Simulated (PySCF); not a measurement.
## Computed properties of C2H8O2Si, SMILES CO[SiH2]CO

C2H8O2Si, SMILES CO[SiH2]CO. The structure is a stationary point at PBE0-D3(BJ)/def2-SVP. The values are those of a single conformer. All values are computed for the isolated molecule unless a solvent is named; none is compared with measurement here.

**Structure.** All 33 harmonic modes at PBE0-D3(BJ)/def2-SVP (PySCF) are real, so it is a minimum. With heavy atoms numbered as in [CH3:1][O:2][SiH2:3][CH2:4][OH:5], the shortest bond between them is C1–O2 at 1.399 Å and the longest Si3–C4 at 1.887 Å.

**Vibrations.** The strongest infrared lines (harmonic, unscaled, degenerate partners summed) lie at 902 cm⁻¹ (296 km/mol, H 78 %, Si 19 %), 1226 cm⁻¹ (191 km/mol, O 37 %, H 34 %, C 27 %), 323 cm⁻¹ (153 km/mol, H 94 %). The softest mode is at 59 cm⁻¹ and the zero-point energy is 63.9 kcal/mol.

**Electronic structure.** PBE0/def2-TZVP (PySCF) places the frontier levels at -7.50 and 0.21 eV, a gap of 7.71 eV, and gives a dipole moment of 1.67 D and a mean polarisability of 58.8 bohr³. PBE/def2-TZVP (PySCF) at the same geometry gives -6.00 and -0.69 eV, so its gap is 2.40 eV narrower. An orbital gap is neither the optical nor the fundamental gap.

**Excitations.** TDA-B3LYP/def2-SVPD (PySCF) has S1 at 6.07 eV (204 nm, f = 0.000, dark); the most intense of the 10 singlets computed lies at 7.40 eV (f = 0.12). T1 (TDA) is at 5.72 eV, 0.35 eV under S1. TDA-PBE/def2-SVPD (PySCF) puts S1 at 5.48 eV. No vertical singlet excitation falls in the visible range (under 3.1 eV).

**NMR.** GIAO shifts at HF/pcSseg-1 (PySCF) (non-relativistic, atoms alike by connectivity averaged): ¹³C from 46.1 to 50.4 ppm against TMS; ¹H from -0.2 to 4.4 ppm against TMS; ²⁹Si at -19.9 ppm against TMS.

**Solvation.** SMD-M06-2X/def2-SVP (PySCF) gives -4.5 kcal/mol in water, -2.4 kcal/mol in n-hexane, -4.4 kcal/mol in dichloromethane (1 M in both phases, gas-phase geometry).
